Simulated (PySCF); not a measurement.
Isopropylamine cation (C3H9N, charge +1) as a sextet, at a GFN2-xTB geometry with a planar nitrogen, not relaxed for the sextet. The sextet is a highly excited spin state; the cation's ground state is a doublet.

Here is a job for PySCF.
```python
from pyscf import gto, scf, dft

mol = gto.Mole()
mol.atom = '''
    C    -0.586976    1.209356    0.590904
    C    -0.008740    0.088029   -0.263518
    C     1.438712   -0.293058    0.021830
    N    -0.855916   -1.003974   -0.396140
    H     0.044677    2.091622    0.547727
    H    -0.641650    0.874418    1.627980
    H    -1.592098    1.487150    0.279473
    H     0.061085    0.567211   -1.280054
    H     1.813157   -1.038464   -0.677162
    H     1.503866   -0.716871    1.025242
    H     2.083351    0.579576   -0.024996
    H    -0.491597   -1.924164   -0.600700
    H    -1.847355   -0.918624   -0.219828
'''
mol.basis = 'def2-sv(p)'
mol.charge = 1
mol.spin = 5
mol.verbose = 4
mol.build()

mf = dft.ROKS(mol)
mf.xc = 'm062x'
mf.kernel()
mf.analyze()
```

Task: What does this run give for the number of basis functions, nuclear repulsion energy, total energy?

Result: 
The number of basis functions is 74. The nuclear repulsion energy is 136.2865 Eh and the total energy comes out as -173.102279 Ha.

The total energy belongs to the sextet on which the SCF converged, not to the cation's ground state.
